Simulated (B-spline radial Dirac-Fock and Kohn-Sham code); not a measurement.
**Binding energies of Md⁷⁶⁺**

System: the Md⁷⁶⁺ ion, [Ar] 3d7; nuclear rms radius 5.8921 fm (A = 258).

The computed values come from an atomic code on a B-spline grid: Dirac-Fock (average of configuration) total-energy differences with a finite nucleus, the Breit interaction including its frequency dependence, and self-energy and vacuum-polarisation corrections. Correlation energy is missing from these numbers. Energies are counted from the vacuum level.

All terms are in eV, carry their sign (relaxation lowers the binding energy) and add up to the binding energy; ⟨r⟩ is the mean radius of the orbital in the initial state.

| subshell | −ε (Koopmans) | relaxation | Breit | QED | binding energy | ⟨r⟩ (bohr) |
| --- | --- | --- | --- | --- | --- | --- |
| K (1s) | 152636.8 | -57.75 | -665.41 | -359.69 | 151554.0 | 0.012 |
| L1 (2s) | 34421.2 | -18.21 | -88.20 | -64.26 | 34250.6 | 0.048 |
| L2 (2p1/2) | 33513.0 | -23.35 | -144.89 | -8.75 | 33336.0 | 0.039 |
| L3 (2p3/2) | 27293.6 | -17.05 | -70.54 | -9.53 | 27196.5 | 0.050 |
| M1 (3s) | 12849.4 | -2.75 | -21.03 | -16.15 | 12809.5 | 0.124 |
| M2 (3p1/2) | 12457.2 | -3.54 | -33.97 | -2.93 | 12416.8 | 0.115 |
| M3 (3p3/2) | 10871.0 | -2.36 | -16.21 | -3.13 | 10849.3 | 0.133 |
| M4,5 (3d) | 10156.0 | -3.26 | -11.78 | 0.19 | 10141.1 | 0.119 |

For the deepest level, K (1s), the Breit terms make up -0.439 % of the binding energy, QED -0.237 % and orbital relaxation -0.038 %.

Spin-orbit splittings: 2p 6139.5 eV, 3p 1567.5 eV.

Going to the tabulated ground configuration of the next ion removes an electron from M4,5 (3d), computed at 10141.1 eV. NIST lists 10020 ± 110 eV as the ionisation energy of this species (theoretical), -121.12 eV from the computed value. Where a p, d or f shell is open in either ion the computed value averages over both j values and all terms, while the table refers to the lowest levels; that difference holds spin-orbit splitting (largest in heavy or highly charged ions), term energies where several electrons share open shells, and correlation, and it can reach 10 % or more.
